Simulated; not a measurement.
Results at the PBE0-D4/def2-TZVP geometry: size of the dipole moment (PBE/def2-TZVPP) 1.39 D; HOMO energy (PBE/def2-TZVPP) -5.70 eV; HOMO energy (PBE0/def2-TZVPP) -6.79 eV.

Each molecule was computed in one conformer, which needn't be the lowest.

(1) Which molecule gave them?
A. `O[SiH](S)[GeH3]`
B. `C[SiH2]C(=N)N`
C. `N[SiH2][AlH][SiH2]S`
D. `C[O][AlH][SiH2]S`

## Answers

(1) C. The others give `C[O][AlH][SiH2]S`: 2.40, -5.97, -7.18; `C[SiH2]C(=N)N`: 2.57, -5.77, -7.06; `O[SiH](S)[GeH3]`: 1.72, -6.30, -7.46.

Wall-clock times of runs on species here: PBE0-D4/def2-TZVP vibrational analysis (2 runs), 3.9 min each. They ran on 4 threads of virtual AMD Turin (where recorded). Some shared hosts; development build.
